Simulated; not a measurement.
The gradient vanishes at this geometry of NbH4.

```xyz
5

Nb     0.0000     0.0000     0.6789
H      1.5251     0.0000    -0.1697
H      0.0000     1.5251    -0.1697
H     -1.5251     0.0000    -0.1697
H      0.0000    -1.5251    -0.1697
```
Charge 0, spin multiplicity 2.

Q: Minimum or saddle, according to CCSD(T)/def2-TZVP with def2 ECPs, unrestricted, no frozen orbitals?

A: Saddle of order 2, 122i, 122i cm⁻¹. Vibrational wavenumbers (cm⁻¹): 122i, 122i, 667, 741, 785, 1806, 1861, 1861, 1896. The lowest imaginary mode moves mainly H3, H5, H4, H2. Stepping along it and relaxing lowers the energy by 15.6 kcal/mol: the bonds are kept, in a shape that is tetrahedral (that point against this one: sorted bond angles differing by up to 31°), and the point group is then D2d (saddle of unresolved order (runs that reach this point disagree; here 46i cm⁻¹)). At the final point <S²> of the reference = 0.77. Frozen orbitals beyond the core potentials: 0. Spin–orbit coupling is left out, which matters for heavy atoms. The multiplicity was held at 2; other spin states were not compared, and one may lie lower.
